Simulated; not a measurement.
All-electron atom: the radium ion Ra6+ in [Hg] 6p2 (the NIST ground configuration).

Method: Dirac Kohn-Sham, LB94 model potential, spin-unpolarised, spherical densities, finite nucleus; open shells fill j = l - 1/2 first; Fermi nuclear charge, rms radius 5.7211 fm; computed with a radial shooting solver on a logarithmic mesh with Libxc functionals.

Energy parts (hartree):
kinetic: 30032.8333
electron-nucleus: -63892.0507
Hartree: 9268.4062
(The LB94 potential has no energy functional, so no total or exchange-correlation energy is given.)

Orbitals (lengths in bohr, moments of r in powers of bohr; r(90%) holds 90 % of the orbital's charge):
\begin{tabular}{lrrrrr}
orbital & occ. & eigenvalue (hartree) & <1/r> & r(90%) & <r> \\ \hline
1s1/2 & 2 & -3832.749 & 113.5 & 0.0268 & 0.01455 \\
2s1/2 & 2 & -706.6269 & 28.45 & 0.0952 & 0.06037 \\
2p1/2 & 2 & -681.5300 & 28.47 & 0.0827 & 0.04909 \\
2p3/2 & 4 & -567.6931 & 21.69 & 0.0955 & 0.05879 \\
3s1/2 & 2 & -177.5503 & 10.39 & 0.231 & 0.1570 \\
3p1/2 & 2 & -165.9107 & 10.32 & 0.223 & 0.1477 \\
3p3/2 & 4 & -140.0249 & 8.536 & 0.247 & 0.1652 \\
3d3/2 & 4 & -120.9309 & 8.443 & 0.222 & 0.1428 \\
3d5/2 & 6 & -115.5546 & 8.067 & 0.229 & 0.1481 \\
4s1/2 & 2 & -45.58163 & 4.429 & 0.493 & 0.3440 \\
4p1/2 & 2 & -40.38589 & 4.330 & 0.497 & 0.3429 \\
4p3/2 & 4 & -33.83816 & 3.711 & 0.547 & 0.3786 \\
4d3/2 & 4 & -25.36264 & 3.533 & 0.560 & 0.3777 \\
4d5/2 & 6 & -24.14258 & 3.401 & 0.575 & 0.3886 \\
4f5/2 & 6 & -13.05816 & 3.122 & 0.598 & 0.3836 \\
4f7/2 & 8 & -12.75182 & 3.072 & 0.607 & 0.3892 \\
5s1/2 & 2 & -11.59131 & 1.946 & 1.03 & 0.7284 \\
5p1/2 & 2 & -9.64262 & 1.834 & 1.09 & 0.7629 \\
5p3/2 & 4 & -8.16487 & 1.599 & 1.21 & 0.8452 \\
5d3/2 & 4 & -5.31632 & 1.369 & 1.41 & 0.9665 \\
5d5/2 & 6 & -5.10476 & 1.321 & 1.45 & 0.9958 \\
6s1/2 & 2 & -3.78000 & 0.8478 & 2.20 & 1.567 \\
6p1/2 & 2 & -3.19099 & 0.7691 & 2.42 & 1.713 \\
6p3/2 & 0 & -2.89462 & 0.6916 & 2.64 & 1.875 \\
\end{tabular}

The highest occupied level is 6p1/2 at -86.831 eV. For comparison, the ionisation energy in NIST's Atomic Spectra Database is 82 eV (theoretical). In exact Kohn-Sham theory the highest level is minus the ionisation energy, but local and semilocal functionals leave it too shallow, through self-interaction and a potential that decays too fast; potentials with the right tail come closer.

Beside tabulated values, note that spin-unpolarised runs miss the spin-polarisation part of the exchange energy of open shells.

The calculation behind this took 0.28 s (wall time) on one thread (processor not recorded).
